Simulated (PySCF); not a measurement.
Computed XPS line lists of a few unrelated compounds.

Level of theory: delta-SCF UKS SCAN, pcX-2 on the ionised atom, pcseg-1 elsewhere, spin-free X2C (PySCF). Geometries: GFN2-xTB; isolated species, one conformer each.

Line lists (1s up to Mg, 2p3/2 beyond; areas count atoms within a level, one atom standing for each set equivalent by bonding):
1. C 1s: 291.69 eV; N 1s: 403.94 eV; O 1s: 538.57 eV; Si 2p3/2: 106.87 (area 1), 107.22 (area 1) eV
2. C 1s: 293.17 (area 1), 293.49 (area 1), 294.22 (area 1) eV; F 1s: 693.46 (area 1), 693.50 (area 1), 693.70 (area 1) eV
3. C 1s: 289.71 (area 1), 290.60 (area 1), 290.86 (area 1), 290.91 (area 1), 291.48 (area 1) eV; Cl 2p3/2: 206.16 eV

Structures:
A. `C=C(C)/C=C/Cl`
B. `F/C=C(\F)CF`
C. `CN([SiH3])[SiH2]O`

Match each list to its structure.

- 1 = C: no other candidate has this set of levels. C 1s: 291.69 N-methyl carbon; N 1s: 403.94 nitrogen bridging silicon atoms; O 1s: 538.57 silanol oxygen; Si 2p3/2: 106.87 SiH3 silicon, 107.22 oxygen-bound silicon.
- 2 = B: no other candidate has this set of levels. C 1s: 293.17 vinylic C–F carbon, 293.49 vinylic C–F carbon, 294.22 sp3 C–F carbon; F 1s: 693.46 alkyl fluorine, 693.50 vinyl fluorine, 693.70 vinyl fluorine.
- 3 = A: no other candidate has this set of levels. C 1s: 289.71 terminal =CH2 carbon, 290.60 alkene CH carbon, 290.86 fully substituted alkene carbon, 290.91 allylic carbon, 291.48 vinylic C–Cl carbon; Cl 2p3/2: 206.16 vinyl chlorine.

Spin–orbit and ligand-field terms were added within each 2p shell after the spin-free SCF. 2 of these hole states are spin-contaminated (⟨S²⟩ up to 0.91, against 0.75; counted from 0.85) and less certain.

Cost: 3 timed runs behind this (inputs of 9 to 14 atoms) needed 68 s to 2 min of wall time each, on one thread of Arm Neoverse N1 or Arm Neoverse V1 (where recorded). Some hosts were shared with other jobs.
